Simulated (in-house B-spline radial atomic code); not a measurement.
The outermost shell (largest non-relativistic mean radius) with and without relativity; Dirac values are averaged over j. Computed with a radial B-spline atomic code at the basis-set limit: non-relativistic Hartree-Fock and Dirac-Hartree-Fock, averages of the configuration (point nuclei without relativity, finite nuclei with it).

| ion | configuration | outermost shell | radius non-relativistic (bohr) | radius Dirac (bohr) | radius change (%) | level non-relativistic (eV) | level Dirac (eV) | spin-orbit splitting (eV) |
| --- | --- | --- | --- | --- | --- | --- | --- | --- |
| Si+ | [Ne] 3s2 3p1 | 3p | 2.4701 | 2.4702 | 0.0039453 | -15.942 | -15.931 | 0.037774 |
| S+ | [Ne] 3s2 3p3 | 3p | 1.9033 | 1.9028 | -0.029851 | -21.984 | -21.971 | 0.10086 |
| Sc+ | [Ar] 3d1 4s1 | 4s | 3.5149 | 3.4967 | -0.51693 | -12.065 | -12.13 | - |
| Tc+ | [Kr] 4d5 5s1 | 5s | 3.2833 | 3.1872 | -2.925 | -13.180 | -13.648 | - |
| Rh+ | [Kr] 4d8 | ? | ? | ? | ? | ? | ? | ? |
| Pd+ | [Kr] 4d9 | ? | ? | ? | ? | ? | ? | ? |
| Re+ | [Xe] 4f14 5d5 6s1 | 6s | 3.3402 | 3.0057 | -10.015 | -13.056 | -14.88 | - |
| Cf+ | [Rn] 5f10 7s1 | 7s | 4.4677 | 3.7971 | -15.01 | -9.553 | -11.321 | - |

(1) Fill in the row of Rh+.

(2) Fill in the row of Pd+.

(3) Which member changes most?

Answers

(1) outermost shell: 4d; radius non-relativistic (bohr): 1.5075; radius Dirac (bohr): 1.5228; radius change (%): 1.013; level non-relativistic (eV): -19.570; level Dirac (eV): -19.215; spin-orbit splitting (eV): 0.44504.

(2) outermost shell: 4d; radius non-relativistic (bohr): 1.426; radius Dirac (bohr): 1.4398; radius change (%): 0.9641; level non-relativistic (eV): -21.012; level Dirac (eV): -20.625; spin-orbit splitting (eV): 0.54706.

(3) Californium (Cf+): its 7s shell contracts by 15.0 %.

Run times: 16 timed runs behind this took 0.04 to 2.4 s of wall time each (median 0.54 s), on one thread (processor not recorded).
